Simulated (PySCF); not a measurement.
Isomers of C3H4ClN3, one GFN2-xTB conformer each. Single-point energies are computed at PBE0/pcSseg-1 (PySCF, gas phase, no added dispersion term), electronic only.

Question: Rank them by PBE0/pcSseg-1 energy, lowest first (kcal/mol).
A. `Cn1cc(Cl)nn1`
B. `c1nnn(c1Cl)C`
C. 3-chloro-4-methyl-4H-1,2,4-triazole (`Cn1cnnc1Cl`)

Answer: C (0.0), A (8.5), B (9.6).

Neighbours under 2.5 kcal/mol apart (Cn1cc(Cl)nn1 and Cn1nncc1Cl) can change places with a better method, another conformer or zero-point energy. GFN2-xTB itself gives, in the same order: 0.0, 12.1, 11.9. Both levels put the same isomer lowest; measured from each level's own lowest isomer, the values differ by up to 3.6 kcal/mol (Cn1cc(Cl)nn1: 12.1 against 8.5).

Which frontier levels, dipoles and rotational constants go with these structures?

| SMILES | HOMO (eV, PBE0/pcSseg-1) | LUMO (eV) | dipole (D) | A, B, C (MHz) |
| --- | --- | --- | --- | --- |
| Cn1cnnc1Cl | -7.51 | 0.06 | 6.07 | 3806, 2188, 1401 |
| Cn1cc(Cl)nn1 | -7.39 | -0.38 | 5.25 | 7801, 1340, 1152 |
| Cn1nncc1Cl | -7.55 | -0.25 | 3.64 | 3904, 2097, 1376 |

Run times: 3 timed runs behind this (PBE0/pcSseg-1 NMR shielding; inputs of 11 atoms) needed 15 to 39 s of wall time each, on one thread of Intel Xeon Platinum 8488C (where recorded). Some hosts were shared with other jobs, which can slow a run.
